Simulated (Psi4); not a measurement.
HO (SMILES [OH]), doublet, at a GFN2-xTB geometry.

Psi4 was given this input:
```
memory 2 GB

molecule mol {
0 2
  O    -0.000000   -0.000000   -0.107036
  H     0.000000    0.000000    0.856289
}

set basis def2-tzvpp
set reference uhf
set freeze_core true

energy('mp2')
print_variables()
```

### Question
Give the total energy at the level MP2/def2-TZVPP run with Psi4 1.11.

### Answer
-75.6224 Eh

### Question
Estimate the MP2 correlation energy that MP2/def2-TZVPP returns for this input.

### Answer
-0.1983 Eh

### Question
Estimate the SCF-reference <S^2> that MP2/def2-TZVPP returns for this input.

### Answer
0.756

These values belong to the state on which the SCF converged, which isn't shown to be the lowest.
